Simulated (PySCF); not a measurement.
PySCF input (MN15/def2-TZVPD):

```python
from pyscf import gto, scf, dft

mol = gto.M(
    atom='''
    Ge   -0.00516926    0.00502527    0.57294344
    Cl    1.21986904    1.42802193   -0.54084538
    Cl   -1.21013866   -1.43748127   -0.53763638
    ''',
    basis='def2-tzvpd',
    charge=0,
    spin=2,
    verbose=4,
)

mf = dft.UKS(mol, xc='mn15').density_fit(auxbasis='def2-universal-jkfit')
mf.grids.level = 4
mf.conv_tol = 1e-9
mf.max_cycle = 100
mf.max_memory = 1500
mf.kernel()
if not mf.converged:
    mf = mf.newton()
    mf.kernel(mf.make_rdm1())
for _ in range(2):
    mo, _, stable, _ = mf.stability(return_status=True)
    if stable:
        break
    mf.kernel(mf.make_rdm1(mo, mf.mo_occ))
mf.analyze()
```

Part of the output, from SCF convergence through the first 104 orbital energies:

```
Extra cycle  E= -2997.54262353946  delta_E= -5.46e-11  |g|= 5.49e-06  |ddm|= 1.63e-05
converged SCF energy = -2997.54262353946  <S^2> = 2.0039528  2S+1 = 3.002634
uhf_internal: lowest eigs of H = [0.17330463 0.18863357 0.18960063]
<class 'pyscf.df.df_jk.DFUKS'> wavefunction is stable in the internal stability analysis
**** SCF Summaries ****
Total Energy =                       -2997.542623539456144
Nuclear Repulsion Energy =             304.425990047945447
One-electron Energy =                -4770.943883439770616
Two-electron Energy =                 1468.975269852368683
Two-electron Coulomb Energy =         1604.625589881375163
DFT Exchange-Correlation Energy =     -135.650320029006423
HOMO-LUMO gap [eV] =                     0.939100621887689
**** MO energy ****
                             alpha | beta                alpha | beta
MO #1   energy= -396.270568707249  | -396.269067094142  occ= 1 | 1
MO #2   energy= -100.368943726763  | -100.367308342504  occ= 1 | 1
MO #3   energy= -100.368941394315  | -100.367305936847  occ= 1 | 1
MO #4   energy= -48.7978185975973  | -48.7945102115318  occ= 1 | 1
MO #5   energy= -44.0621014045494  | -44.0611691420181  occ= 1 | 1
MO #6   energy= -44.0606813756281  | -44.0611633036036  occ= 1 | 1
MO #7   energy= -44.0592108031651  | -44.058115354588   occ= 1 | 1
MO #8   energy= -9.19103299245992  | -9.18897601556355  occ= 1 | 1
MO #9   energy= -9.19102855368746  | -9.18896770115179  occ= 1 | 1
MO #10  energy= -7.21110365714591  | -7.20850943010074  occ= 1 | 1
MO #11  energy= -7.21109600149179  | -7.2085007072586   occ= 1 | 1
MO #12  energy= -7.20022927350034  | -7.19905333021824  occ= 1 | 1
MO #13  energy= -7.20022259508904  | -7.19904633877191  occ= 1 | 1
MO #14  energy= -7.19899402817596  | -7.1974249638601   occ= 1 | 1
MO #15  energy= -7.1989916588509   | -7.19742233659984  occ= 1 | 1
MO #16  energy= -6.00219977260124  | -6.00043843590179  occ= 1 | 1
MO #17  energy= -4.4010408393373   | -4.40023154688856  occ= 1 | 1
MO #18  energy= -4.39828564535654  | -4.39773223290611  occ= 1 | 1
MO #19  energy= -4.39462248444264  | -4.39205068496331  occ= 1 | 1
MO #20  energy= -1.35139046013915  | -1.34888192884846  occ= 1 | 1
MO #21  energy= -1.35023919971108  | -1.34807741964776  occ= 1 | 1
MO #22  energy= -1.34609367500736  | -1.34210022360371  occ= 1 | 1
MO #23  energy= -1.34451476000064  | -1.34080275403871  occ= 1 | 1
MO #24  energy= -1.34425099981338  | -1.34003327820125  occ= 1 | 1
MO #25  energy= -0.882661017241109 | -0.87027799077324  occ= 1 | 1
MO #26  energy= -0.866076551347911 | -0.855154856998598 occ= 1 | 1
MO #27  energy= -0.578780391422438 | -0.53371821141096  occ= 1 | 1
MO #28  energy= -0.460298884391747 | -0.431844139485566 occ= 1 | 1
MO #29  energy= -0.416912173014772 | -0.404666139585028 occ= 1 | 1
MO #30  energy= -0.41513043630137  | -0.399275743096684 occ= 1 | 1
MO #31  energy= -0.394619209820849 | -0.383760001771366 occ= 1 | 1
MO #32  energy= -0.387464389947871 | -0.382347816897663 occ= 1 | 1
MO #33  energy= -0.343128840318471 | -0.186163335856421 occ= 1 | 0
MO #34  energy= -0.220674647452142 | -0.0465726129964565 occ= 1 | 0
MO #35  energy= -0.0336016966828687 | -0.00150035725310005 occ= 0 | 0
MO #36  energy= 0.00875939780730306 | 0.0382030699140194 occ= 0 | 0
MO #37  energy= 0.0448777986961453 | 0.0589074284993234 occ= 0 | 0
MO #38  energy= 0.0760492884248533 | 0.0857232229936707 occ= 0 | 0
MO #39  energy= 0.0792746661313743 | 0.0886278056750476 occ= 0 | 0
MO #40  energy= 0.0821007051633494 | 0.0930618859053148 occ= 0 | 0
MO #41  energy= 0.0903250752142576 | 0.0985262566485003 occ= 0 | 0
MO #42  energy= 0.105454441280221  | 0.108027214254705  occ= 0 | 0
MO #43  energy= 0.109744572178003  | 0.110082471470873  occ= 0 | 0
MO #44  energy= 0.111379358180698  | 0.137544140391112  occ= 0 | 0
MO #45  energy= 0.123035462810114  | 0.140247588257059  occ= 0 | 0
MO #46  energy= 0.148642032575553  | 0.168410491301055  occ= 0 | 0
MO #47  energy= 0.164709400005617  | 0.169940727860446  occ= 0 | 0
MO #48  energy= 0.171833710637609  | 0.183833499064948  occ= 0 | 0
MO #49  energy= 0.200562093364562  | 0.203030640207801  occ= 0 | 0
MO #50  energy= 0.213969449431622  | 0.230468987214867  occ= 0 | 0
MO #51  energy= 0.231378056570485  | 0.246526657037656  occ= 0 | 0
MO #52  energy= 0.242871757435877  | 0.254084474103323  occ= 0 | 0
MO #53  energy= 0.249002939578587  | 0.255632515839186  occ= 0 | 0
MO #54  energy= 0.254798887364932  | 0.260422119480822  occ= 0 | 0
MO #55  energy= 0.258901918503568  | 0.273954547698602  occ= 0 | 0
MO #56  energy= 0.263473778975386  | 0.275568285164487  occ= 0 | 0
MO #57  energy= 0.266785460985707  | 0.285390306644113  occ= 0 | 0
MO #58  energy= 0.283944055166274  | 0.293801403715346  occ= 0 | 0
MO #59  energy= 0.284084911834239  | 0.299072592419401  occ= 0 | 0
MO #60  energy= 0.311845083436666  | 0.320081177286581  occ= 0 | 0
MO #61  energy= 0.361173485393838  | 0.398981188815438  occ= 0 | 0
MO #62  energy= 0.365713985066637  | 0.401848526227034  occ= 0 | 0
MO #63  energy= 0.387037935532347  | 0.430742590411211  occ= 0 | 0
MO #64  energy= 0.406592307873869  | 0.436936904378924  occ= 0 | 0
MO #65  energy= 0.413305531921038  | 0.443077757293659  occ= 0 | 0
MO #66  energy= 0.456759919751772  | 0.469021355346889  occ= 0 | 0
MO #67  energy= 0.496064028440615  | 0.513469634197485  occ= 0 | 0
MO #68  energy= 0.496750871132114  | 0.519031021699838  occ= 0 | 0
MO #69  energy= 0.508349562899313  | 0.546281344043711  occ= 0 | 0
MO #70  energy= 0.546846382779158  | 0.556550817249391  occ= 0 | 0
MO #71  energy= 0.559996311239624  | 0.575435670338651  occ= 0 | 0
MO #72  energy= 0.561068965239039  | 0.583915693827034  occ= 0 | 0
MO #73  energy= 0.599887075608063  | 0.609608661310741  occ= 0 | 0
MO #74  energy= 0.625996243708421  | 0.636902797546834  occ= 0 | 0
MO #75  energy= 0.631837249582595  | 0.637366875365055  occ= 0 | 0
MO #76  energy= 0.636911153396519  | 0.649401263475455  occ= 0 | 0
MO #77  energy= 0.644323811259589  | 0.649916610413469  occ= 0 | 0
MO #78  energy= 0.646474316211514  | 0.65547359424487   occ= 0 | 0
MO #79  energy= 0.659160869995818  | 0.665163201643789  occ= 0 | 0
MO #80  energy= 0.671917319999367  | 0.683155355785331  occ= 0 | 0
MO #81  energy= 0.676543776717514  | 0.686323743750723  occ= 0 | 0
MO #82  energy= 0.679511978163177  | 0.68987688964153   occ= 0 | 0
MO #83  energy= 0.717397346358617  | 0.743199720204     occ= 0 | 0
MO #84  energy= 0.771131412727312  | 0.776560322416099  occ= 0 | 0
MO #85  energy= 0.794375055755213  | 0.801171136002388  occ= 0 | 0
MO #86  energy= 0.976272504953398  | 1.05105311934913   occ= 0 | 0
MO #87  energy= 0.982935094832868  | 1.05128147936689   occ= 0 | 0
MO #88  energy= 0.98587328906532   | 1.06068859352833   occ= 0 | 0
MO #89  energy= 1.00193197265861   | 1.08871549217895   occ= 0 | 0
MO #90  energy= 1.02082264926      | 1.09979572669332   occ= 0 | 0
MO #91  energy= 1.05918355162285   | 1.10424441836038   occ= 0 | 0
MO #92  energy= 1.06858865729455   | 1.15375954520137   occ= 0 | 0
MO #93  energy= 1.1082461991931    | 1.16378856832323   occ= 0 | 0
MO #94  energy= 1.13667805293928   | 1.22267350224463   occ= 0 | 0
MO #95  energy= 1.15867414064285   | 1.2459294994151    occ= 0 | 0
MO #96  energy= 1.18974425752302   | 1.26472544094735   occ= 0 | 0
MO #97  energy= 1.21405462857395   | 1.27663558645095   occ= 0 | 0
MO #98  energy= 1.32861468205078   | 1.39522654600101   occ= 0 | 0
MO #99  energy= 1.44163751077799   | 1.49611272519113   occ= 0 | 0
MO #100 energy= 1.89469878504562   | 1.89680294393322   occ= 0 | 0
MO #101 energy= 1.90588486257098   | 1.90730035636805   occ= 0 | 0
MO #102 energy= 1.90836317769651   | 1.90927165928661   occ= 0 | 0
MO #103 energy= 1.91286607629396   | 1.9163111094316    occ= 0 | 0
MO #104 energy= 1.91816908389528   | 1.9342325808768    occ= 0 | 0
```
